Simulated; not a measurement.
Al, 13 electrons, occupied as [Ne] 3s2 3p(up 0.75, down 0.25) (fractional occupations, a model configuration).

All-electron calculation, scalar-relativistic Kohn-Sham, r2SCAN, spin-polarised, spherical densities, finite nucleus; meta-GGA in the generalised Kohn-Sham scheme; Fermi nuclear charge, rms radius 3.061 fm. Program: a radial shooting solver on a logarithmic mesh with Libxc functionals.

Energy parts (hartree):
total: -242.78403
kinetic: 243.23448
electron-nucleus: -580.50491
Hartree: 113.02983
exchange-correlation: -18.54342

Orbitals (lengths in bohr, moments of r in powers of bohr; r(90%) holds 90 % of the orbital's charge):
1s up: occ. 1; eigenvalue (hartree) -55.91291; <r> 0.1202; r(90%) 0.215
1s down: occ. 1; eigenvalue (hartree) -55.91176; <r> 0.1202; r(90%) 0.215
2s up: occ. 1; eigenvalue (hartree) -4.10797; <r> 0.6232; r(90%) 0.985
2s down: occ. 1; eigenvalue (hartree) -4.10709; <r> 0.6233; r(90%) 0.985
2p up: occ. 3; eigenvalue (hartree) -2.62714; <r> 0.6019; r(90%) 1.02
2p down: occ. 3; eigenvalue (hartree) -2.62558; <r> 0.6019; r(90%) 1.02
3s up: occ. 1; eigenvalue (hartree) -0.30083; <r> 2.586; r(90%) 3.97
3s down: occ. 1; eigenvalue (hartree) -0.28355; <r> 2.571; r(90%) 3.95
3p up: occ. 0.75; eigenvalue (hartree) -0.10581; <r> 3.381; r(90%) 5.34
3p down: occ. 0.25; eigenvalue (hartree) -0.08683; <r> 3.393; r(90%) 5.40

The highest occupied level is 3p down at -2.363 eV. Summed over all electrons, <r^2> = 32.96 bohr^2, which gives a Langevin (diamagnetic) susceptibility term of -26.1 x 10^-6 cm^3/mol. The electron density at the nucleus is 1503 e/bohr^3 (large components only).

The calculation behind this took 0.14 s of wall time on one thread (processor not recorded).
